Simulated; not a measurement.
Values are calculated unless marked as measured or tabulated.
Sm3+, 59 electrons, occupied as [Xe] 4f5 (the NIST ground configuration). Code: a radial shooting solver on a logarithmic mesh with Libxc functionals. Model: Dirac Kohn-Sham, PBE, spin-unpolarised, spherical densities, finite nucleus; open shells fill j = l - 1/2 first; Fermi nuclear charge, rms radius 5.0819 fm.

Spin-orbit splittings of the eigenvalues, e(l+1/2) - e(l-1/2), with zeta = 2 splitting/(2l+1) and mean radii in bohr:

shell,occ.,splitting (eV),zeta (eV),<r> j=l-1/2,<r> j=l+1/2
2p,6,602.8,401.9,0.08073,0.08736
3p,6,122.0,81.36,0.2442,0.2569
3d,10,26.50,10.60,0.2286,0.2326
4p,6,26.89,17.93,0.5923,0.6210
4d,10,4.825,1.930,0.6620,0.6722
4f,5,0.5996,0.1713,0.9025,0.9128
5p,6,3.919,2.612,1.529,1.609

Time and hardware: the calculation behind this took 0.13 s of wall time on one thread (processor not recorded).
